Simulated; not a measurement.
Values are calculated unless marked as measured or tabulated.
The einsteinium ion Es+ inside a hard spherical wall (all orbitals vanish at R), configuration held at [Rn] 5f11 7s1 and not refilled when levels cross. Code: a radial shooting solver on a logarithmic mesh with Libxc functionals. Model: scalar-relativistic Kohn-Sham, LDA (Slater exchange, VWN5 correlation), spin-polarised, spherical densities, finite nucleus; open shells are filled with parallel spins first (spin-orbit coupling, left out, can overturn this in heavy ions); Fermi nuclear charge, rms radius 5.85 fm (estimated from 0.836 A^(1/3) + 0.57 fm). Eigenvalues in eV for spin up, with the zero of energy where the potential of the charges vanishes at infinity; a dash marks a level that is unbound or too diffuse for the functional's potential to be trusted. A positive occupied level is held by the wall or, in an anion where self-interaction has pushed it up, behind a barrier. The pressure on the wall is -dE/dV.

R (bohr) = free: E (hartree) -33778.1319; kinetic (hartree) 41031.706; e(6s) -65.695; e(6p) -32.087; e(5f) -12.217; e(7s) -10.102; e(6d, empty) -6.990; e(7p, empty) -5.492; pressure (GPa) 0
R (bohr) = 20: E (hartree) -33778.1319; kinetic (hartree) 41031.706; e(6s) -65.695; e(6p) -32.087; e(5f) -12.217; e(7s) -10.102; e(6d, empty) -6.990; e(7p, empty) -5.492; pressure (GPa) < 0.0001
R (bohr) = 12: E (hartree) -33778.1319; kinetic (hartree) 41031.706; e(6s) -65.694; e(6p) -32.086; e(5f) -12.216; e(7s) -10.102; e(6d, empty) -6.989; e(7p, empty) -5.481; pressure (GPa) 0.000153
R (bohr) = 10: E (hartree) -33778.1318; kinetic (hartree) 41031.708; e(6s) -65.687; e(6p) -32.078; e(5f) -12.209; e(7s) -10.094; e(6d, empty) -6.979; e(7p, empty) -5.413; pressure (GPa) 0.00405
R (bohr) = 8: E (hartree) -33778.1300; kinetic (hartree) 41031.729; e(6s) -65.609; e(6p) -32.004; e(5f) -12.132; e(7s) -10.000; e(6d, empty) -6.883; e(7p, empty) -4.996; pressure (GPa) 0.0958
R (bohr) = 7: E (hartree) -33778.1246; kinetic (hartree) 41031.774; e(6s) -65.460; e(6p) -31.862; e(5f) -11.985; e(7s) -9.775; e(6d, empty) -6.688; e(7p, empty) -4.293; pressure (GPa) 0.446
R (bohr) = 6: E (hartree) -33778.1061; kinetic (hartree) 41031.902; e(6s) -65.110; e(6p) -31.536; e(5f) -11.636; e(7s) -9.106; e(6d, empty) -6.188; e(7p, empty) -2.622; pressure (GPa) 2.11
R (bohr) = 5: E (hartree) -33778.0400; kinetic (hartree) 41032.280; e(6s) -64.297; e(6p) -30.795; e(5f) -10.804; e(7s) -7.100; e(6d, empty) -4.897; e(7p, empty) 1.529; pressure (GPa) 11.2
R (bohr) = 2.5: E (hartree) -33772.5603; kinetic (hartree) 41057.846; e(6s) -42.395; e(6p) -6.344; e(5f) 14.017; e(7s) 68.535; e(6d, empty) 34.556; e(7p, empty) 106.64; pressure (GPa) 4540
R (bohr) = 1.5: E (hartree) -33705.7282; kinetic (hartree) 41308.003; e(6s) 99.912; e(6p) 178.14; e(5f) 132.57; e(7s) 504.45; e(6d, empty) 276.10; e(7p, empty) 609.36; pressure (GPa) 234000

Timing: 10 timed runs behind this took 0.32 to 0.41 s of wall time each (median 0.38 s), on one thread (processor not recorded).
